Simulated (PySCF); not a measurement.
Delta-SCF ions had no search for a lower state. Excitations are Tamm–Dancoff values on a coarser integration grid. The basis has no diffuse functions, so Rydberg states are missing or too high.

Cartesian coordinates (Å):
```xyz
15

C     -0.2418     1.2247    -1.2686
Si    -0.1875     0.0822     0.2214
C     -0.9562    -1.5716    -0.1796
C      1.5921    -0.1257     0.7856
O     -1.1279     0.7023     1.4686
H      0.3323     0.8033    -2.1098
H      0.1885     2.2130    -1.0389
H     -1.2776     1.3784    -1.6094
H     -0.9411    -2.2313     0.7017
H     -0.4157    -2.0776    -0.9947
H     -2.0051    -1.4478    -0.4903
H      2.2076    -0.5775    -0.0092
H      2.0511     0.8414     1.0475
H      1.6509    -0.7780     1.6708
H     -0.8695     1.5643     1.8050
```
Charge 0, multiplicity 1.

Q: What HOMO, brightest of the four lowest singlets (TDA), dipole moment, total energy and vertical ionisation energy (Delta-SCF) does ωB97X-D3(BJ)/def2-SVP // PBE0-D3(BJ)/def2-SVP run with PySCF give?

A: 
| Property | Value |
|---|---|
| HOMO | -10.35 eV |
| brightest of the four lowest singlets (TDA) | 9.55 eV |
| dipole moment | 1.39 D |
| total energy | -485.0164 Ha |
| vertical ionisation energy (Delta-SCF) | 10.29 eV |
